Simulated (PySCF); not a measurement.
Caution: the restricted solution is unstable towards spin-unrestricted or complex orbitals, so a lower solution exists and this singlet may not be the ground state. This singlet lies 0.37 eV below the relaxed triplet at the level composite: frozen-core CCSD(T) with HF/cc-pVQZ and the correlation energy extrapolated as X^-3 from cc-pVTZ and cc-pVQZ, plus CCSDT(Q) minus CCSD(T) in cc-pVDZ.

B3LYP has the VWN-RPA correlation part, as in Gaussian. 

HS₂, SMILES `[S+]S` (lower singlet) (charge 1, multiplicity 1)

The numbers are results of B3LYP-D3(BJ)/def2-TZVP (PySCF 2.14.0), not measurements.

The HOMO is -14.42 eV, the LUMO is -12.05 eV and the HOMO–LUMO gap comes out as 2.37 eV. The total energy is -796.6847 Ha. The cost is around 5 core-seconds (rough).

```xyz
3

S      1.4133    -0.2061     0.0000
S     -0.2693     0.6323     0.0000
H     -1.1441    -0.4262     0.0000
```
Charge +1, spin multiplicity 1.
